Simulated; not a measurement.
The numbers below are computed, except where a source is named.
The bohrium ion Bh4+, configuration [Rn] 5f14 6d2 7d1 (not the ground configuration). Code: a radial shooting solver on a logarithmic mesh with Libxc functionals. Model: scalar-relativistic Kohn-Sham, r2SCAN, spin-unpolarised, spherical densities, finite nucleus; meta-GGA in the generalised Kohn-Sham scheme; Fermi nuclear charge, rms radius 5.97 fm (estimated from 0.836 A^(1/3) + 0.57 fm).

X-ray form factor f0, the Fourier transform of the density (f0(0) = 103):

sin(theta)/lambda (1/angstrom),f0 (electrons)
0.05,101.943
0.1,99.228
0.15,95.609
0.2,91.460
0.25,86.942
0.3,82.266
0.4,73.301
0.5,65.556
0.6,59.118
0.8,49.288
1,42.217
1.25,35.760
1.5,30.781
2,22.931

Cost: the calculation behind this took 0.23 s on one thread (processor not recorded).
